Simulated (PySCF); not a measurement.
H4Al2F2O4, singlet, at a GFN2-xTB geometry (such geometries of metal compounds can be far from the true shape); HF/STO-3G in PySCF.

Input for PySCF:
```python
from pyscf import gto, scf

mol = gto.Mole()
mol.atom = '''
    Al    1.35802016    0.01634405   -0.02034823
    Al   -1.35802016   -0.01634405    0.02034823
    F    -0.01434739    1.19837546    0.00502590
    O     2.07830970    0.01884421    1.43971609
    H     2.36678436    0.01854016    2.33571943
    O     2.09992097    0.03132440   -1.47436273
    H     2.17978210    0.03621964   -2.41360397
    F     0.01434739   -1.19837546   -0.00502590
    O    -2.09992097   -0.03132440    1.47436273
    H    -2.17978210   -0.03621964    2.41360397
    O    -2.07830970   -0.01884421   -1.43971609
    H    -2.36678436   -0.01854016   -2.33571943
'''
mol.basis = 'sto-3g'
mol.verbose = 4
mol.build()

mf = scf.RHF(mol)
mf.damp = 0.5
mf.diis_start_cycle = 5
mf.kernel()
mf.analyze()
```

Q: Predict the main parts of the log of this PySCF run.

A: 
```
PySCF version 2.14.0

[INPUT] verbose = 4
[INPUT] num. atoms = 12
[INPUT] num. electrons = 80
[INPUT] charge = 0
[INPUT] spin (= nelec alpha-beta = 2S) = 0
[INPUT] symmetry False subgroup None
[INPUT] Mole.unit = angstrom
[INPUT] Symbol           X                Y                Z      unit          X                Y                Z       unit  Magmom
[INPUT]  1 Al     1.358020160000   0.016344050000  -0.020348230000 AA    2.566286174038   0.030885778266  -0.038452581820 Bohr   0.0
[INPUT]  2 Al    -1.358020160000  -0.016344050000   0.020348230000 AA   -2.566286174038  -0.030885778266   0.038452581820 Bohr   0.0
[INPUT]  3 F     -0.014347390000   1.198375460000   0.005025900000 AA   -0.027112637702   2.264601413800   0.009497574529 Bohr   0.0
[INPUT]  4 O      2.078309700000   0.018844210000   1.439716090000 AA    3.927436135027   0.035610395934   2.720669107230 Bohr   0.0
[INPUT]  5 H      2.366784360000   0.018540160000   2.335719430000 AA    4.472574236304   0.035035824706   4.413870026525 Bohr   0.0
[INPUT]  6 O      2.099920970000   0.031324400000  -1.474362730000 AA    3.968275516531   0.059194537016  -2.786141767966 Bohr   0.0
[INPUT]  7 H      2.179782100000   0.036219640000  -2.413603970000 AA    4.119191180229   0.068445199930  -4.561050476463 Bohr   0.0
[INPUT]  8 F      0.014347390000  -1.198375460000  -0.005025900000 AA    0.027112637702  -2.264601413800  -0.009497574529 Bohr   0.0
[INPUT]  9 O     -2.099920970000  -0.031324400000   1.474362730000 AA   -3.968275516531  -0.059194537016   2.786141767966 Bohr   0.0
[INPUT] 10 H     -2.179782100000  -0.036219640000   2.413603970000 AA   -4.119191180229  -0.068445199930   4.561050476463 Bohr   0.0
[INPUT] 11 O     -2.078309700000  -0.018844210000  -1.439716090000 AA   -3.927436135027  -0.035610395934  -2.720669107230 Bohr   0.0
[INPUT] 12 H     -2.366784360000  -0.018540160000  -2.335719430000 AA   -4.472574236304  -0.035035824706  -4.413870026525 Bohr   0.0

nuclear repulsion = 600.15955218068
number of shells = 32
number of NR pGTOs = 156
number of NR cGTOs = 52
basis = sto-3g
ecp = {}

******** <class 'pyscf.scf.hf.RHF'> ********
method = RHF
initial guess = minao
damping factor = 0.5
level_shift factor = 0
DIIS = <class 'pyscf.scf.diis.CDIIS'>
diis_start_cycle = 5
diis_space = 8
diis_damp = 0
SCF conv_tol = 1e-09
SCF conv_tol_grad = None
SCF max_cycles = 50
direct_scf = True
direct_scf_tol = 1e-13
Set gradient conv threshold to 3.16228e-05
Initial guess from minao.
init E= -972.581714762283
  HOMO = -0.590066565819792  LUMO = -0.0586023156192731  gap/eV = 14.46188
cycle= 1 E= -971.817830673309  delta_E= 0.764  |g|= 0.856  |ddm|= 4.29
  HOMO = -0.387199606456418  LUMO = 0.183950556065661  gap/eV = 15.54179
cycle= 2 E= -972.007748936883  delta_E= -0.19  |g|= 0.416  |ddm|= 0.626
  HOMO = -0.315197123005957  LUMO = 0.298529649221819  gap/eV = 16.70036
cycle= 3 E= -972.053348427322  delta_E= -0.0456  |g|= 0.207  |ddm|= 0.301
  HOMO = -0.292961568427578  LUMO = 0.351675077361065  gap/eV = 17.54146
cycle= 4 E= -972.064994980683  delta_E= -0.0116  |g|= 0.108  |ddm|= 0.15
  HOMO = -0.283351655485984  LUMO = 0.399888148986246  gap/eV = 18.59190
cycle= 5 E= -972.069681330358  delta_E= -0.00469  |g|= 0.0196  |ddm|= 0.159
  HOMO = -0.295220578922962  LUMO = 0.393950324354734  gap/eV = 18.75330
cycle= 6 E= -972.069856144005  delta_E= -0.000175  |g|= 0.00474  |ddm|= 0.0331
  HOMO = -0.294999668476346  LUMO = 0.392509112228247  gap/eV = 18.70807
cycle= 7 E= -972.06986606758  delta_E= -9.92e-06  |g|= 0.000806  |ddm|= 0.00809
  HOMO = -0.295403553120965  LUMO = 0.392425230435098  gap/eV = 18.71677
cycle= 8 E= -972.069866358708  delta_E= -2.91e-07  |g|= 0.000136  |ddm|= 0.00155
  HOMO = -0.295367712392945  LUMO = 0.392432123192243  gap/eV = 18.71599
cycle= 9 E= -972.069866372425  delta_E= -1.37e-08  |g|= 2.91e-05  |ddm|= 0.000374
  HOMO = -0.295372202707196  LUMO = 0.392428956438534  gap/eV = 18.71602
cycle= 10 E= -972.069866373078  delta_E= -6.53e-10  |g|= 5.59e-06  |ddm|= 8.95e-05
  HOMO = -0.295371819986682  LUMO = 0.392428328182885  gap/eV = 18.71600
Extra cycle  E= -972.069866373102  delta_E= -2.41e-11  |g|= 2.1e-06  |ddm|= 1.2e-05
converged SCF energy = -972.069866373102
**** SCF Summaries ****
Total Energy =                        -972.069866373101831
Nuclear Repulsion Energy =             600.159552180679839
One-electron Energy =                -2563.544160877169816
Two-electron Energy =                  991.314742323388259
Two-electron Coulomb Energy =         1084.098198675268122
DFT Exchange-Correlation Energy =      -92.783456351879863
HOMO-LUMO gap [eV] =                    18.715995336455286
**** MO energy ****
MO #1   energy= -57.8492136381448  occ= 2
MO #2   energy= -57.849137068717   occ= 2
MO #3   energy= -25.864228142199   occ= 2
MO #4   energy= -25.8639006895321  occ= 2
MO #5   energy= -20.0601279620966  occ= 2
MO #6   energy= -20.0601037110932  occ= 2
MO #7   energy= -20.0522909519351  occ= 2
MO #8   energy= -20.0522690166097  occ= 2
MO #9   energy= -4.76903554962085  occ= 2
MO #10  energy= -4.76835931422328  occ= 2
MO #11  energy= -3.00220706102666  occ= 2
MO #12  energy= -3.00058396489057  occ= 2
MO #13  energy= -3.00041702017311  occ= 2
MO #14  energy= -3.00031811140456  occ= 2
MO #15  energy= -2.99999226720464  occ= 2
MO #16  energy= -2.99914157222415  occ= 2
MO #17  energy= -1.47997259965127  occ= 2
MO #18  energy= -1.44935776873929  occ= 2
MO #19  energy= -1.15694949030029  occ= 2
MO #20  energy= -1.15566572491074  occ= 2
MO #21  energy= -1.14389445662796  occ= 2
MO #22  energy= -1.14334829656221  occ= 2
MO #23  energy= -0.621280509333028 occ= 2
MO #24  energy= -0.601269635354085 occ= 2
MO #25  energy= -0.548262998475748 occ= 2
MO #26  energy= -0.544954028867761 occ= 2
MO #27  energy= -0.524613380811774 occ= 2
MO #28  energy= -0.519578756819189 occ= 2
MO #29  energy= -0.505810488649063 occ= 2
MO #30  energy= -0.474781039725289 occ= 2
MO #31  energy= -0.472737430529336 occ= 2
MO #32  energy= -0.448228567172365 occ= 2
MO #33  energy= -0.331564561635196 occ= 2
MO #34  energy= -0.313640121065914 occ= 2
MO #35  energy= -0.313567332616508 occ= 2
MO #36  energy= -0.310178292085073 occ= 2
MO #37  energy= -0.307859618909565 occ= 2
MO #38  energy= -0.307212351610915 occ= 2
MO #39  energy= -0.295907689277148 occ= 2
MO #40  energy= -0.295371819986682 occ= 2
MO #41  energy= 0.392428328182885  occ= 0
MO #42  energy= 0.447158827794621  occ= 0
MO #43  energy= 0.504639685425894  occ= 0
MO #44  energy= 0.59093491123492   occ= 0
MO #45  energy= 0.602844970452084  occ= 0
MO #46  energy= 0.638416052883318  occ= 0
MO #47  energy= 0.663669521112685  occ= 0
MO #48  energy= 0.701334646467757  occ= 0
 ** Mulliken pop on meta-lowdin orthogonal AOs  **
 ** Mulliken pop  **
 ** Mulliken atomic charges  **
charge of    0Al =      0.96713
charge of    1Al =      0.96713
charge of    2F =     -0.27373
charge of    3O =     -0.48626
charge of    4H =      0.13716
charge of    5O =     -0.47654
charge of    6H =      0.13224
charge of    7F =     -0.27373
charge of    8O =     -0.47654
charge of    9H =      0.13224
charge of   10O =     -0.48626
charge of   11H =      0.13716
Dipole moment(X, Y, Z, Debye):  0.00000,  0.00000,  0.00000
```
